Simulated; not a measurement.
All-electron atom: Db5+ in [Rn] 5f14.

Method: scalar-relativistic Kohn-Sham, LDA (Slater exchange, VWN5 correlation), spin-polarised, spherical densities, finite nucleus; Fermi nuclear charge, rms radius 5.96 fm (estimated from 0.836 A^(1/3) + 0.57 fm); computed with a radial shooting solver on a logarithmic mesh with Libxc functionals.

Energy parts (hartree):
| part | energy |
|---|---|
| total | -39424.9746 |
| kinetic | 49601.1989 |
| electron-nucleus | -102591.2876 |
| Hartree | 14148.3930 |
| exchange-correlation | -583.2789 |

Orbitals (lengths in bohr, moments of r in powers of bohr; r(90%) holds 90 % of the orbital's charge):
orbital  occ.  eigenvalue (hartree)  r(90%)
1s          2             -5937.486  0.0208
2s          2             -1173.453  0.0730
2p          6             -920.6449  0.0743
3s          2             -309.8779   0.177
3p          6             -241.6869   0.192
3d         10             -194.3140   0.181
4s          2             -86.36865   0.368
4p          6             -64.22710   0.409
4d         10             -46.18492   0.431
4f         14             -28.52682   0.428
5s          2             -22.22106   0.725
5p          6             -14.97889   0.836
5d         10              -8.63124   0.977
6s          2              -5.05229    1.56
6p          6              -3.28366    1.95
5f         14              -2.83289    1.37
6d          0              -1.83760    2.68
7s          0              -1.75613    3.31

The highest occupied level is 5f at -77.087 eV. Summed over all electrons, <r^2> = 39.66 bohr^2, which gives a Langevin (diamagnetic) susceptibility term of -31.4 x 10^-6 cm^3/mol. The density falls to 0.001 e/bohr^3 at r = 2.90 bohr. For comparison, the ionisation energy in NIST's Atomic Spectra Database is 86 eV (theoretical). In exact Kohn-Sham theory the highest level is minus the ionisation energy, but local and semilocal functionals leave it too shallow, through self-interaction and a potential that decays too fast; potentials with the right tail come closer.

Beside tabulated values, note that scalar-relativistic runs lack spin-orbit coupling.

The calculation behind this needed 0.32 s of wall time on one thread (processor not recorded).
